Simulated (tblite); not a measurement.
Compound: C5H12Si.
Structure used (GFN2-xTB), in Å, numbered top down from 1:
```xyz
18
C5H12Si angstrom
C     -1.5586   -1.0777    0.1804
C     -0.6159    0.0177    0.6491
C     -0.8235    1.3795   -0.0487
Si     1.0597    1.6793   -0.0841
C      0.9009   -0.1793    0.3707
C      1.2351   -1.1328   -0.7689
H     -2.5852   -0.8070    0.4238
H     -1.3296   -2.0222    0.6707
H     -1.4911   -1.2194   -0.8955
H     -0.7500    0.1473    1.7273
H     -1.2563    1.2479   -1.0397
H     -1.4649    2.0683    0.4965
H      1.6787    2.0026   -1.3685
H      1.5765    2.5418    0.9785
H      1.4297   -0.5228    1.2624
H      0.7541   -0.8251   -1.6948
H      2.3107   -1.1415   -0.9378
H      0.9211   -2.1502   -0.5395
```

Computed values, GFN2-xTB/tblite, gas phase, harmonic and unscaled. The method is semi-empirical: single wavenumbers can be off by several per cent or more. Modes of hydrogen on silicon can be 10 to 20 % off. One conformer, not necessarily the lowest.

Harmonic wavenumbers (cm⁻¹): 73.7, 236.5, 247.7, 262.8, 275.9, 341.9, 416.3, 453.5, 477.1, 547.8, 606.5, 696.4, 744.1, 771.9, 794.1, 821.8, 936.4, 984.7, 996.9, 1037.2, 1048.4, 1120.6, 1154.8, 1164.6, 1204.9, 1210.2, 1290.1, 1317.1, 1332.7, 1407.0, 1415.2, 1477.1, 1499.0, 1500.6, 1516.6, 1520.6, 2261.1, 2269.5, 2932.2, 2951.4, 2990.2, 3005.9, 3008.1, 3014.8, 3017.4, 3022.2, 3028.1, 3038.1.

A = 3880, B = 2558, C = 1791 MHz; mass 100.071 u (most abundant isotopes); point group C1, symmetry number 1.

Problem. Zero-point energy?

Solution. ½Σν̃ = 33721 cm⁻¹ = 96.41 kcal/mol.

Problem. Entropy at 298.15 K, 1 bar (ideal gas, RRHO, classical rotation)?

Solution. Translation 39.75, rotation 27.29, vibration 17.51: S = 84.5 cal/(mol K).

Problem. And Cp and H(298.15 K) − H(0)?

Solution. Cp = 32.36 cal/(mol K), of which vibrations give 24.41 (their classical limit is 48 R = 95.4); H(298.15 K) − H(0) = 5.52 kcal/mol without the zero-point energy, 3.15 from vibrations.

Problem. Blend soft modes into free rotors: weight 1/[1 + (100 cm⁻¹/ν̃)⁴] for the oscillator and the rest for a rotor with moment μB/(μ + B), μ = h/(8π²ν), B = 10⁻⁴⁴ kg m². What vibrational entropy results?

Solution. 16.85 cal/(mol K) in place of 17.51, which changes −T·S at 298.15 K by +0.20 kcal/mol.

Problem. What must be added to the electronic energy to get the Gibbs energy at 298.15 K and 1 bar?

Solution. ZPE + [H(298.15 K) − H(0)] − T·S = 96.41 + 5.52 − 25.21 = 76.72 kcal/mol.

Problem. How do the functions run with temperature in this model?

Solution. 
```csv
T (K),S (cal/(mol K)),Cp (cal/(mol K)),H − H(0) (kcal/mol),G − H(0) (kcal/mol),ln q(vib)
50,53.7,9.6,0.43,-2.26,0.13
100,61.5,13.5,1.00,-5.15,0.54
373.15,92.6,39.5,8.22,-26.33,4.88
500,105.7,50.1,13.92,-38.92,7.36
750,129.1,65.3,28.47,-68.33,12.42
1000,149.3,75.5,46.15,-103.19,17.35
```

q(vib) and H(0) count from the zero-point level.

Problem. Which modes carry the vibrational entropy at 298.15 K?

Solution. 73.7 cm⁻¹: 4.05; 236.5 cm⁻¹: 1.83; 247.7 cm⁻¹: 1.75; 262.8 cm⁻¹: 1.64; 275.9 cm⁻¹: 1.56; 341.9 cm⁻¹: 1.20 cal/(mol K); the other 42 give 5.48 together.

Hindered rotation and anharmonicity are outside this model. Other conformers, if any are populated, would add a mixing term that is left out. The structure is chiral; the term R ln 2 for an equal mix with its mirror image is left out.

Run time: the GFN2-xTB harmonic vibrations run behind this (18 atoms in its input) needed 3.5 s of wall time on one thread of Intel Xeon at 2.5 GHz. The host was shared, so the time is rough.
